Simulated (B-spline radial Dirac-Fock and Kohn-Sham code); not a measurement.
## Electron momentum distribution of Pu¹⁶⁺: Compton profiles

System: plutonium as Pu¹⁶⁺, configuration [Xe] 4f14 5d10.

The computed values come from a B-spline atomic structure program: the impulse approximation on Dirac-Fock orbitals of the configuration average with a finite nucleus. pz is in atomic units of momentum; subshell profiles are per electron, for a selection of subshells; open shells are spread over both j values by their weights.

```csv
pz,J total,J 3d5/2,J 4f5/2,J 5d3/2,J 5d5/2
0,5.254,0.0245,0.0451,0.127,0.130
0.37,5.235,0.0245,0.0451,0.127,0.130
0.51,5.218,0.0245,0.0451,0.127,0.130
0.71,5.183,0.0245,0.0451,0.127,0.130
0.99,5.110,0.0245,0.0451,0.127,0.130
1.4,4.948,0.0245,0.0451,0.125,0.129
1.9,4.650,0.0245,0.0451,0.120,0.122
2.6,4.069,0.0245,0.0450,0.101,0.101
3.7,3.109,0.0245,0.0447,0.0544,0.0518
5.1,2.349,0.0245,0.0431,0.0155,0.0140
7,1.796,0.0242,0.0373,0.00631,0.00649
9.7,1.175,0.0230,0.0250,0.00493,0.00473
14,0.6267,0.0187,0.00978,0.00102,0.000896
19,0.3534,0.0121,0.00279,0.000442,0.000462
26,0.1811,0.00523,0.000483,0.000350,0.000339
36,0.08239,0.00133,4.90e-05,0.000120,0.000105
50,0.03419,0.000204,3.27e-06,2.12e-05,1.66e-05
```

J(0) = 5.254. The 5d5/2 subshell gives the largest part, 15 %.

Mean momentum ⟨p⟩ by subshell (a.u.): 1s1/2 116, 2s1/2 41.2, 2p1/2 53.4, 2p3/2 42.4, 3s1/2 20.4, 3p1/2 24.2, 3p3/2 20.9, 3d3/2 25.1, 3d5/2 24.2, 4s1/2 10.9, 4p1/2 12.3, 4p3/2 10.9, 4d3/2 12.3, 4d5/2 11.9, 4f5/2 13.1, 4f7/2 12.9, 5s1/2 5.57, 5p1/2 6.04, 5p3/2 5.48, 5d3/2 5.75, 5d5/2 5.58.
